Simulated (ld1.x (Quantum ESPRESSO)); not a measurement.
## LDA (PZ) TM dataset for plutonium, scalar-relativistic all-electron reference.

| Property | Result |
| --- | --- |
| Element | Pu (Z = 94) |
| Generator | ld1.x (Quantum ESPRESSO) 7.5 |
| Type | norm-conserving Troullier–Martins (Kleinman–Bylander form) |
| Functional | LDA (PZ) |
| Relativity | scalar-relativistic |
| Frozen core | [Xe] 4f14 |
| Valence charge | 26 |
| Reference configuration | 5d10 5f6 6s2 6p6 6d0 7s2 7p0 |
| Partial waves | 6s (bound): rc 1.65 bohr; 6p (bound): rc 2.40 bohr; 5d (bound): rc 1.40 bohr; 5f (bound): rc 1.35 bohr |
| Local potential | all-electron potential smoothed inside 2.25 bohr (lloc = -1) |
| Core correction | none |

Occupied shells without a wave of their own: 7s. They enter only through the test configuration that unscreens the potential.

All-electron outer shells of the reference configuration (LDA (PZ), scalar-relativistic, ld1.x):

| shell | level (eV) | outermost node (bohr) | outermost maximum (bohr) |
| --- | --- | --- | --- |
| 5s | -337.52 | 0.36 | 0.61 |
| 5p | -222.98 | 0.39 | 0.67 |
| 5d | -106.01 | 0.41 | 0.76 |
| 6s | -49.25 | 0.75 | 1.29 |
| 6p | -22.54 | 0.85 | 1.56 |
| 7s | -4.04 | 1.69 | 3.43 |
| 5f | -2.13 | 0.42 | 0.99 |
| 6d | -1.49 | 1.03 | 2.48 |
| 7p | -1.03 | 2.18 | 5.11 |

Q: Estimate the cutoffs (Ry, on a coarse ladder) from which the occupation-weighted sum of valence levels, in a spherical-Bessel basis at the reference potential, stays within 10 and 1 mRy of its value at 400 Ry.

A: 140 Ry and 180 Ry.

Q: What does a ghost test show?

A: No extra level below or beside the all-electron valence levels (s, p, d, f tested).

Q: Which valence shell sets the plane-wave cutoff?

A: 5f: its level needs 140 Ry to come within 1 mRy, against 100 Ry for 5d.

Q: Tests: 5d10 5f6 6s2 6p6 6d0 7s1 7p0; 5d10 5f6 6s2 6p6 6d0 7s0 7p0; 5d10 5f5 6s2 6p6 6d0 7s0 7p0; 5d10 5f6 6s2 6p5 6d0 7s2 7p0; 5d10 5f6 6s2 6p6 6d0 7s1 7p1; 5d10 5f6 6s2 6p6 6d0.5 7s1.5 7p0; 5d10 5f4 6s2 6p6 6d0 7s0 7p0. Which has the largest error in its energy relative to the reference configuration, and how large is it?

A: 5d10 5f4 6s2 6p6 6d0 7s0 7p0, with +1383 meV (all-electron minus pseudo) on +76.36 eV.

Time and hardware: the calculation behind this took 7 s of wall time on one thread (processor not recorded).
